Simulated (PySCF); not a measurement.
C$_{4}$H$_{11}$Ge (SMILES CC(C)[CH2][GeH2]), doublet, at a GFN2-xTB geometry. Base run: HF/STO-3G (PySCF).

Input for PySCF:
```python
from pyscf import gto, scf

mol = gto.M(
    atom='''
C    -2.13541674   -0.82242625    1.73381045
C    -1.15626174   -0.73410498    0.56162028
C    -1.90863189   -0.52017889   -0.74634691
C    -0.15536817    0.38361761    0.79191418
Ge    1.31350398    0.43652282   -0.60897067
H    -2.83860807   -1.63850968    1.58182763
H    -2.69809050    0.10465609    1.82660931
H    -1.60406683   -0.99680103    2.66705419
H    -0.60974982   -1.68334587    0.49740934
H    -2.44637658    0.42595875   -0.72516022
H    -1.20652226   -0.49966040   -1.58145739
H    -2.62433031   -1.32129043   -0.91716601
H     0.37901389    0.23887154    1.73334896
H    -0.66223253    1.34783656    0.83822027
H     2.48521998    1.21584634    0.08103298
H     1.92768703   -1.00373722   -0.56064572
''',
    basis='sto-3g',
    spin=1,
    verbose=3,
)

mf = scf.UHF(mol)
mf.kernel()
```

Variants of this job, named by their change:

```csv
change,basis functions,E (Eh),HOMO (eV),dipole (D)
base,49,-2207.75384,-6.97,1.00
basis = ANO-RCC-VDZP; relativity = none,138,-2219.97509,-9.09,1.11
basis = jorge-DZP-DKH; relativity = spin-free X2C,158,-2254.89322,-9.02,1.12
basis = cc-pVDZ-DK; relativity = spin-free X2C; nucleus = Gaussian (with nucmod='G'),138,-2254.89715,-9.06,1.06
basis = cc-pVDZ-DK; relativity = spin-free X2C,138,-2254.90877,-9.06,1.06
basis = ANO-RCC-VDZP; relativity = spin-free X2C,138,-2255.04087,-9.04,1.14
basis = cc-pVDZ-DK; relativity = none,138,-2221.25755,-9.08,1.03
basis = ANO-RCC-VDZP; relativity = spin-free X2C; nucleus = Gaussian (with nucmod='G'),138,-2255.02751,-9.04,1.14
basis = jorge-DZP-DKH; relativity = none,158,-2228.10116,-9.04,1.09
basis = jorge-DZP-DKH; relativity = spin-free X2C; nucleus = Gaussian (with nucmod='G'),158,-2254.88134,-9.02,1.12
```

Total energies compare only within one method and basis.

Open shells are given as the SCF converged; they aren't shown to be the lowest states, and a large step between rows can be another state.

Basis sets contracted for a relativistic Hamiltonian are a mismatch without it, so the rows without relativity aren't non-relativistic limits. No row has spin-orbit coupling; sets with core potentials leave out the core electrons.
